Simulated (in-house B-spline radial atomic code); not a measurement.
Ionisation energies with and without relativity, with size and susceptibility from the Dirac run. Dirac energy differences include first-order Breit, QED and recoil terms. NIST's values go from ground level to ground level; the uncertainty of those that are theory runs from under 0.1 % in few-electron ions to several per cent in heavy many-electron ones. Computed with an all-electron radial atomic-structure program (B-spline basis): non-relativistic Hartree-Fock and Dirac-Hartree-Fock, averages of the configuration (point nuclei without relativity, finite nuclei with it).

```
 ion      configuration  configuration after  ionisation non-relativistic (eV)  ionisation Dirac Breit and QED (eV)  tabulated value (eV)  radius at density 0.001 (bohr)  diamagnetic susceptibility (10⁻⁶ cm³/mol)
Si2+           [Ne] 3s2             [Ne] 3s1                             31.96                                32.02                33.493                           3.462                                    -9.4294
Mn2+           [Ar] 3d5             [Ar] 3d4                                 ?                                    ?                     ?                               ?                                          ?
Br2+  [Ar] 3d10 4s2 4p3    [Ar] 3d10 4s2 4p2                             33.05                                33.10                34.871                           3.556                                    -19.997
Nb2+           [Kr] 4d3             [Kr] 4d2                             23.77                                23.41                 25.04                           3.622                                    -24.513
Cs2+  [Kr] 4d10 5s2 5p5    [Kr] 4d10 5s2 5p4                             32.99                                33.19                33.195                           3.821                                    -34.798
Ce2+           [Xe] 4f2             [Xe] 4f1                             20.36                                17.23               20.1974                           3.665                                    -34.229
Nd2+           [Xe] 4f4             [Xe] 4f3                                 ?                                    ?                     ?                               ?                                          ?
Pt2+      [Xe] 4f14 5d8        [Xe] 4f14 5d7                             31.62                                30.45                    29                            3.52                                    -33.265
 U2+           [Rn] 5f4             [Rn] 5f3                                 ?                                    ?                     ?                               ?                                          ?
Db2+  [Rn] 5f14 6d2 7s1        [Rn] 5f14 6d2                             18.62                                22.94                  23.1                           4.152                                    -47.849
```

Fill in the row of Mn2+.

ionisation non-relativistic (eV): 30.47; ionisation Dirac Breit and QED (eV): 30.26; tabulated value (eV): 33.668; radius at density 0.001 (bohr): 3.015; diamagnetic susceptibility (10⁻⁶ cm³/mol): -12.82.

Fill in the row of Nd2+.

ionisation non-relativistic (eV): 22.05; ionisation Dirac Breit and QED (eV): 18.68; tabulated value (eV): 22.09; radius at density 0.001 (bohr): 3.578; diamagnetic susceptibility (10⁻⁶ cm³/mol): -33.099.

Fill in the row of U2+.

ionisation non-relativistic (eV): 21.99; ionisation Dirac Breit and QED (eV): 16.23; tabulated value (eV): 19.8; radius at density 0.001 (bohr): 3.834; diamagnetic susceptibility (10⁻⁶ cm³/mol): -46.076.

Timing: 40 timed runs behind this needed 0.04 to 2.4 s of wall time each (median 0.49 s), on one thread (processor not recorded).
